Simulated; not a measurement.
The same path of BH3O3 + H2 (9 atoms, charge 0, multiplicity 1) was run twice with different band settings. Lost on the way: B1–O2, H5–H6. Made: B1–H6, O2–H5.

Method: RKS revPBE-D4/def2-SVP.

Relaxed end points:

```xyz
9
Properties=species:S:1:pos:R:3
B -0.359 -0.091 -0.708
O 0.941 0.302 -0.445
O -0.645 -1.423 -0.926
O -1.365 0.852 -0.752
H 1.226 0.270 2.100
H 1.273 0.356 2.861
H 0.990 1.267 -0.323
H 0.162 -1.964 -0.865
H -2.223 0.433 -0.942
```

```xyz
9
Properties=species:S:1:pos:R:3
B -0.625 -0.515 0.224
O 1.677 1.074 -0.075
O -0.541 -1.484 -0.744
O -1.225 0.689 -0.089
H 1.810 1.065 0.892
H -0.276 -0.682 1.379
H 0.771 1.439 -0.139
H -0.083 -2.279 -0.424
H -1.507 0.693 -1.025
```

Common settings: movable images 9; climbing image yes; spring 5.0 eV/Å²; optimiser quadratic models (default); force threshold 0.03 eV/Å; iteration limit 60; end points relaxed.

| run | start path |
| --- | --- |
| 1 | through a guess of the saddle point |
| 2 | straight line |

(1) What does each run give, and how far can it be trusted?

Results:

(1) Run 1: converged after 25 iterations, highest image 2.063 eV above the first end. A vibrational analysis at the climbing image gives one clearly imaginary mode, 1209i cm⁻¹: a first-order saddle point.
Run 2: converged after 16 iterations, highest image 2.063 eV above the first end. Another band between the same ends (9 images) ends at a top of the same energy, where a vibrational analysis finds 1 clearly imaginary mode.
The orbitals stay closed-shell, which can raise the energy where a bond breaks towards radicals; this wasn't checked here.

Wall time of the runs: revPBE-D4/def2-SVP relaxation (2 runs, 9 atoms), 16 to 22 s each; revPBE-D4/def2-SVP vibrational analysis, 35 s; revPBE-D4/def2-SVP path search (2 runs, 9 atoms), 2.7 to 4.2 min each. They ran on 2 threads of AMD EPYC 7R43 (Zen 3). Launch command: `dft run input.yaml --threads 2 --pin off --max-ram 3072MiB --backend cpu --events-out ev --progress --plain --runs-dir out`. Each time covers all that its run computed. The hosts were shared with other jobs. The program was a development build.
